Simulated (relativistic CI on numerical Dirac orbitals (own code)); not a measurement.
One change at a time: Mc97+

Base calculation: Dirac-Coulomb-Breit CI, separate exchange-only KLI orbitals for each configuration, model QED, unscaled Slater integrals.

Configuration list (outside the closed core [Ne]): 3s²3p⁶, 3s²3p⁵3d, 3s3p⁶3d, 3s²3p⁵4s, 3s²3p⁵4p, 3s²3p⁵4d, 3s²3p⁵4f, 3s3p⁶4s, 3s3p⁶4p, 3s²3p⁵5s, 3p⁶3d4p, 3s3p⁶4d, 3s²3p⁵5p, 3s3p⁶4f, 3s²3p⁵5d, 3s²3p⁵5f, 3s²3p⁵5g, 3s²3p⁵6s, 3s²3p⁵6p, 3s²3p⁵6d, 3s3p⁶5s, 3s3p⁶5p, 3p⁶3d², 3p⁵3d³, 3p⁵3d²4s, 3p⁵3d²4p, 3p⁵3d²4d, 3p⁵3d²4f, 3p⁶3d4s, 3p⁵3d4s², 3p⁵3d4s4p, 3p⁵3d4s4d, 3p⁵3d4s4f. Double excitations out of closed p, d and f shells are left out; levels of such configurations are missing from the list, as are those of other unlisted configurations, and high levels can miss mixing partners. These lack a partner that the ground configuration has and come out too high: 3s²3p⁵5s, 3s²3p⁵5p, 3s²3p⁵5d, 3s²3p⁵5f, 3s²3p⁵5g.

Variants: (1) valence Slater integrals scaled by 0.9; (2) configuration mixing switched off. Shifts of the energy above 3s²3p⁶ ¹S0, in eV, for the lowest level and the first level of each name with at least 55 % of one term (blank where a level changes its place among those of its configuration and J or its character, or is not in the variant):

| Level | Base | Δ(1) | Δ(2) |
| --- | --- | --- | --- |
| 3s²3p⁶ ¹S0 | 0.00 | 0.00 | 0.00 |
| 3s²3p⁵3d ³P°0 | 428.43 | +3.84 | -1.79 |
| 3s²3p⁵3d ³P°1 | 450.63 | +1.55 | -1.80 |
| 3s²3p⁵3d ³F°4 | 1034.22 | +1.35 | -1.72 |
| 3s²3p⁵3d ³D°3 | 1064.41 | -1.41 | -1.84 |
| 3s²3p⁵3d ¹P°1 | 1115.77 | -6.52 | -1.84 |
| 3s²3p⁵3d ³F°2 | 3860.82 | +1.91 | -1.74 |
| 3s3p⁶3d ³D1 | 4292.61 | +1.15 | -1.13 |
| 3s3p⁶3d ³D2 | 4306.83 | -0.41 | -1.19 |
| 3s3p⁶3d ³D3 | 4888.11 | +1.18 | -1.20 |
| 3s3p⁶3d ¹D2 | 4916.43 | -1.53 | -1.21 |
| 3s²3p⁵4s ³P°2 | 5965.58 | +0.27 | -1.50 |
| 3s²3p⁵4s ¹P°1 | 5973.73 | -0.58 | -1.50 |
| 3s²3p⁵4p ³D3 | 7463.53 | +0.30 | -1.69 |
| 3s²3p⁵4p ¹P1 | 7463.69 | +0.33 | -1.50 |
| 3s²3p⁵4p ³P2 | 7474.68 | -0.73 | -1.70 |
| 3s²3p⁵4p ¹S0 | 7513.88 | -4.54 | -1.25 |
| 3s²3p⁵4d ³P°0 | 7662.20 | +1.29 | -1.18 |
| 3s²3p⁵4d ³P°1 | 7670.69 | +0.28 | -1.48 |
| 3s²3p⁵4d ³F°4 | 7911.05 | +0.35 | -1.77 |
| 3s²3p⁵4d ¹P°1 | 7916.21 | -0.21 | -1.57 |
| 3s²3p⁵4d ³D°3 | 7922.42 | -0.70 | -1.80 |

At this charge energies of transitions that change n are usually good to better than 1 %, and those within a shell (Δn = 0) to a few per cent.

Ionisation energy from the two ground configurations alone: base 16487.7 eV.

LS names give the leading component of a level, which can be under half, so a name can repeat, a term be missing and a line seem to break the LS rules.

Run times: 3 timed runs behind this took 3.2 to 3.3 s of wall time each, on one thread of Intel Xeon 6975P-C (Granite Rapids). The hosts were shared with other jobs, which can slow a run.
